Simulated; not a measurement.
A geometry optimisation was started from the structure below. Si(Me)3(OH) (intended: SMILES C[Si](C)(C)O), every atom displaced at random, sigma 0.10 A.

```xyz
15

C     -0.0641     1.3765    -1.3347
Si    -0.2117    -0.1264     0.2863
C     -0.8501    -1.6456    -0.1303
C      1.4050    -0.0018     0.8195
O     -1.1332     0.7683     1.4057
H      0.4248     0.7194    -1.9133
H      0.1162     2.2358    -1.1688
H     -1.3058     1.3611    -1.5214
H     -0.7900    -2.0702     0.5972
H     -0.5625    -2.0575    -0.8995
H     -2.0505    -1.4572    -0.4931
H      2.2120    -0.5996     0.0510
H      2.0916     0.7497     1.0387
H      1.7639    -0.7151     1.5731
H     -1.0456     1.4625     1.6896
```
Charge 0, spin multiplicity 1.

Problem. What does the optimisation end at, by PBE0/def2-TZVP, restricted as run?

Solution. After 10 energy evaluations the energy has fallen by 212.8 kcal/mol and the intended bonds are there. The end point (Cs): minimum.

Final geometry:
```xyz
15

C     -0.2335     1.2082    -1.2771
Si    -0.1887     0.0816     0.2170
C     -0.9451    -1.5755    -0.1716
C      1.5803    -0.1073     0.7983
O     -1.1322     0.7020     1.4342
H      0.3519     0.7917    -2.1019
H      0.1806     2.1946    -1.0479
H     -1.2584     1.3493    -1.6301
H     -0.9350    -2.2227     0.7089
H     -0.3974    -2.0827    -0.9703
H     -1.9835    -1.4625    -0.4927
H      2.2051    -0.5539     0.0193
H      2.0226     0.8591     1.0578
H      1.6354    -0.7486     1.6818
H     -0.9020     1.5668     1.7742
```

Bonds are judged by distance (1.2 times the sum of covalent radii, 1.32 for bridging hydrogen, 1.5 where pieces are held stiffly; atoms across a flat four-ring of two O, N, S or halogen bridges, and doubly bridged s-block atoms, are not joined).
